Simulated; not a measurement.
The structure below was handed to an optimiser as a first guess. S7, start arrangement: pentagonal bipyramid.

```xyz
7

S      1.7800     0.0000     0.0000
S      0.5500     1.6929     0.0000
S     -1.4400     1.0462     0.0000
S     -1.4400    -1.0462     0.0000
S      0.5500    -1.6929     0.0000
S      0.0000     0.0000     1.1090
S      0.0000     0.0000    -1.1090
```
Charge 0, spin multiplicity 1.

Task: Describe the outcome of relaxing it with PBE0-D3(BJ)/def2-TZVP, restricted as run.

Result: After 20 energy evaluations the energy has fallen by 432.3 kcal/mol and it ends as separated S4 + S3 (closest contact S5···S7 3.9 Å). Against the start: No longer counted as bonds: S1–S2 (2.09 → 4.47 Å), S1–S5 (2.09 → 4.47 Å), S2–S6 (2.10 → 3.95 Å), S2–S7 (2.10 → 3.90 Å), S3–S6 (2.10 → 5.39 Å), S3–S7 (2.10 → 5.40 Å), S4–S6 (2.10 → 5.39 Å), S4–S7 (2.10 → 5.40 Å), and also S5–S6, S5–S7 and S6–S7. The end point (Cs): first-order saddle, 50i cm⁻¹ (smaller imaginary values count as noise). The lowest imaginary mode moves mainly S1, S6, S7.
Pushed off the saddle, the structure relaxes by a further 1.66 kcal/mol and now the bonds are those of the previous point: three-dimensional, 5 bonds (4 S with 1 neighbour, 3 S with 2 neighbours) (now against before: another conformation or arrangement). The end point (C1): very flat minimum (lowest mode 2 cm⁻¹; its symmetry is not resolved).

Final geometry:
```xyz
7

S      2.4902     0.5226     0.0921
S     -0.9677     1.7448    -0.1329
S     -2.7349     1.0563    -0.0094
S     -2.5891    -1.0028    -0.0053
S     -0.7447    -1.4366    -0.1166
S      2.2339    -0.4433     1.7121
S      2.3123    -0.4410    -1.5398
```

Another start of this set ends 50.3 kcal/mol lower at this level (s1ssssss1; Cs). The multiplicity was held at 1; other spin states were not compared, and one may lie lower. At the end point: Distances between the pieces and their soft modes are only loosely converged. Bonds are judged by distance (1.2 times the sum of covalent radii, 1.32 for bridging hydrogen, 1.5 where pieces are held stiffly; atoms across a flat four-ring of two O, N, S or halogen bridges, and doubly bridged s-block atoms, are not joined).

The first relaxation and Hessian took around 50 core-minutes (rough).
